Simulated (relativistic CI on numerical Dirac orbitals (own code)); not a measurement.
One change at a time: Lv¹⁰⁹⁺

Base calculation: Dirac-Coulomb-Breit CI, separate exchange-only KLI orbitals for each configuration, QED by a radiative potential, unscaled Slater integrals.

Configuration list (outside the closed core 1s2): 2s2.2p3, 2s.2p4, 2p5, 2s2.2p2.3s, 2s2.2p2.3p, 2s2.2p2.3d, 2p4.3s, 2s.2p3.3s, 2p4.3p, 2s2.2p2.4s, 2p4.3d, 2s2.2p2.4p, 2s2.2p.3s2, 2s.2p3.3p, 2s2.2p2.4d, 2s2.2p2.4f. Levels of other configurations are missing.

The lowest level and the first level of each name with at least 55 % of one term (blank where a level has no safe partner in the second run):

```
             Level  Base (eV)  Shift (eV)
   2s2.2p3 2P°_3/2        0.0         0.0
   2s2.2p3 4S°_3/2    13671.0        +0.2
   2s2.2p3 2D°_5/2    13679.0        +0.3
   2s2.2p3 2P°_1/2    13803.3        +0.2
     2s.2p4 4P_5/2    14255.4        +0.5
     2s.2p4 2S_1/2    14473.0        +0.5
     2s.2p4 4P_3/2    28035.4        +0.5
     2s.2p4 2D_5/2    28065.1        +0.5
     2s.2p4 2D_3/2    28230.8        +0.5
     2s.2p4 2P_1/2    28236.1        +0.5
       2p5 2P°_3/2    28894.9        +1.3
 2s2.2p2.3s 4P_3/2    33715.4        -5.4
 2s2.2p2.3s 2D_5/2    33721.3        -5.2
 2s2.2p2.3s 2P_1/2    33734.3        -5.3
 2s2.2p2.3s 2D_3/2    33740.1        -5.2
2s2.2p2.3p 2F°_7/2    37916.8        -4.1
2s2.2p2.3p 2D°_5/2    37977.1        -4.0
 2s2.2p2.3d 2G_7/2    38095.8        -5.7
 2s2.2p2.3d 4D_1/2    38110.7        -6.0
```

At this charge energies of transitions that change n are usually good to better than 1 %, and those within a shell (Δn = 0) to a few per cent.

Q: One thing was changed in a second run, which moved the levels as shown. Which?
A. Breit term removed
B. configuration mixing switched off
C. one mean potential for all configurations
D. QED terms removed

A: C. One mean potential for all configurations. One potential for all configurations removes the relaxation of the orbitals, which moves whole configurations and changes the integrals a little.

LS names give the leading component of a level, which can be under half, so a name can repeat, a term be missing and a line seem to break the LS rules.

Of two timed runs behind this, the shorter took 0.37 s of wall time and the longer 0.46 s, on one thread (processor not recorded).
